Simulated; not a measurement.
CH5PSSi (`C[SiH]1PS1`). The species carries charge 0 and has multiplicity 1.

```xyz
9

C     0.679   -0.333   -1.062
Si    0.152    0.649    0.425
P    -1.826    0.379    1.374
S     0.026   -0.322    2.287
H     1.768   -0.421   -1.091
H     0.248   -1.334   -1.023
H     0.352    0.159   -1.981
H     0.716    2.018    0.457
H    -2.115   -0.796    0.615
```

Q: List the harmonic frequencies (cm⁻¹, unscaled) at PBE0-D4/def2-TZVP. (An estimate is asked.)

A: the program gave: 142, 164, 196, 405, 441, 562, 574, 668, 703, 767, 786, 823, 901, 1272, 1441, 1444, 2246, 2340, 3052, 3135, 3153.

Q: Is this a minimum?

A: Yes, all 21 modes are real.

Q: Give the ideal-gas thermochemistry at 298.15 K and 1 bar (rigid rotor, harmonic oscillator; point group C1, symmetry number 1).

A: Zero-point energy 150.8 kJ/mol; H(298) − E = 169.5 kJ/mol; entropy 328.4 J/(mol·K), of which translation 167.3, rotation 112.1, vibration 49.1; G(298) − E = 71.6 kJ/mol.

Wall-clock times of runs on this molecule (9 atoms): PBE0-D4/def2-TZVP relaxation, 36 s; PBE0-D4/def2-TZVP vibrational analysis, 2.8 min. They ran on 2 threads of Arm Neoverse V2. The hosts were shared, so the times are rough. The program was a development build.
